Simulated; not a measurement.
Ideal-gas functions of `F[SiH](F)Br` at 400 K and 1 bar, from a frequency run at PBE0-D4/def2-TZVP.

Molar mass 146.99 g/mol, point group Cs (symmetry number 1), electronic degeneracy 1, moments of inertia 72.102, 248.643, 299.68 u Å². Harmonic wavenumbers (cm⁻¹, unscaled): 199, 237, 348, 468, 821, 822, 894, 981, 2326.

Use S(trans) = R[1.5 ln M + 2.5 ln T − 1.1517]; rotational temperatures θ = 24.2544 K / I; S(rot) = R[ln(√π/σ · √(T³/θAθBθC)) + 1.5]; for each mode x = 1.438777 ν̃/T, S = R[x/(eˣ − 1) − ln(1 − e⁻ˣ)] and H = RT x/(eˣ − 1); 1 cm⁻¹ = 0.0119627 kJ/mol; R = 8.31446 J/(mol·K).

Question: By hand: the entropy, in J/(mol·K).

Answer: Translation 177.2. Rotation: θ = 0.3364, 0.0975, 0.0809 K, giving 116.6. Vibration, mode by mode: 11.27, 9.89, 6.97, 4.90, 1.80, 1.79, 1.46, 1.13, 0.02, in all 39.2. Electronic 0.0. Sum 333.0 J/(mol·K).

Question: By hand: H − E and G − E in kJ/mol, counted from the electronic energy.

Answer: Zero-point energy ½ × 7096 × 0.0119627 = 42.4; thermal vibration 9.2; translation, rotation and pV give 4 RT = 13.3. H − E = 64.9 kJ/mol, and G − E = 64.9 − 400 × 333.0/1000 = -68.3 kJ/mol.

Vibration gives 12 % of the entropy.

Wall times of runs on this molecule (5 atoms): PBE0-D4/def2-TZVP relaxation, 34 s; PBE0-D4/def2-TZVP vibrational analysis, 79 s. They ran on 2 threads (processor not recorded). The program was a development build.
